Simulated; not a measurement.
Ionisation ladder of radium, from Ra59+ to Ra61+. Each ion is in the ground configuration listed by NIST, and IE = E(next ion) - E(this ion). All-electron calculation, scalar-relativistic Kohn-Sham, PBEsol, spin-polarised, spherical densities, finite nucleus; open shells are filled with parallel spins first (spin-orbit coupling, left out, can overturn this in heavy ions); Fermi nuclear charge, rms radius 5.7211 fm. Program: a radial shooting solver on a logarithmic mesh with Libxc functionals.

| species | configuration | E (hartree) | IE, Delta-SCF (eV) | -e(HOMO) (eV) | HOMO | IE, NIST (eV) | kind | error (eV) |
|---|---|---|---|---|---|---|---|---|
| Ra59+ | [Ar] 3d10 4s1 | -22044.6615 | 4057.0 | 4024.3 | 4s up | 4040 | semi-emp. | +17.0 |
| Ra60+ | [Ar] 3d10 | -21895.5691 | 6629.6 | 6554.3 | 3d | 6565 | theory | +64.6 |
| Ra61+ | [Ar] 3d9 | -21651.9342 | 6789.3 | 6713.4 | 3d down | 6718 | theory | +71.3 |

Reference values: NIST Atomic Spectra Database (exp. = measured, semi-emp. = semi-empirical, theory = theoretical value adopted there). The ionisation energy per charge of the ion left behind rises most, in proportion, at Ra60+ ([Ar] 3d10), from 67.617 to 108.68 eV. Open shells are spherical and high-spin; term and fine-structure splittings are not resolved. Spin-orbit splitting is averaged out at the scalar-relativistic level.

Cost: 4 timed runs behind this took 0.13 to 2.8 s of wall time each, on one thread (processor not recorded).
